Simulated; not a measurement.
C4H10N, charge -1, singlet, at a GFN2-xTB geometry (a state made from the parent by changing its charge) (a gas-phase anion, which may not be bound at this level); BHLYP/STO-3G run with an electronic-structure code.

The input:
Input:
```yaml
crystal:
  periodic: [false, false, false]
  atoms:
    - {symbol: C, position_ang: [0.15440804, 1.18134810, -0.96239421]}
    - {symbol: C, position_ang: [0.06778633, 0.03155092, 0.15198569]}
    - {symbol: C, position_ang: [0.56023097, -1.27711939, -0.63303642]}
    - {symbol: C, position_ang: [-1.43442923, -0.17806727, 0.43828225]}
    - {symbol: N, position_ang: [0.71118369, 0.29712686, 1.34158682]}
    - {symbol: H, position_ang: [-0.42593634, 0.94049952, -1.85776302]}
    - {symbol: H, position_ang: [-0.21990730, 2.11265907, -0.53884290]}
    - {symbol: H, position_ang: [1.19501760, 1.33253437, -1.25114456]}
    - {symbol: H, position_ang: [0.48167996, -2.13754304, 0.03055132]}
    - {symbol: H, position_ang: [-0.02804130, -1.46994095, -1.53483936]}
    - {symbol: H, position_ang: [1.60655609, -1.16055783, -0.91714815]}
    - {symbol: H, position_ang: [-1.55664959, -1.00502235, 1.13476618]}
    - {symbol: H, position_ang: [-1.84095740, 0.71730888, 0.90402763]}
    - {symbol: H, position_ang: [-1.99577242, -0.39299557, -0.47436745]}
    - {symbol: H, position_ang: [1.71774819, 0.43689573, 1.14462862]}
basis:
  gaussian:
    orbitals: STO-3G
hamiltonian:
  xc: {name: BHLYP}
total_charge: -1
accuracy: high
```

### Question
What does the program print? Leave out banner, timings and long lists.

### Answer

```
Functional definition: BHLYP
793 factors; integrals over basis functions are off by at most 4.2e-9 eV
mean field evaluation 1: about -5717.4612 eV, gradient 3.2e1 eV
mean field evaluation 2: about -5717.9697 eV, gradient 3.1e1 eV
mean field evaluation 4: about -5720.7241 eV, gradient 6.2e-1 eV
mean field evaluation 8: about -5720.8482 eV, gradient 2.2e-2 eV
mean field evaluation 16: about -5720.8482 eV, gradient 2.4e-7 eV
mean field -5720.84822097 eV, -210.2372943906 hartree, gradient 1.9e-8 eV, S^2 0.000000; 0 other end points of the search recorded, 0 dependent functions left out
reference -5720.84824533 eV, -210.2372952858 hartree; 21, 21 occupied and 14, 14 virtual orbitals, 793 factors
Total energy: -5720.84824533 eV, -210.2372952858 hartree
```
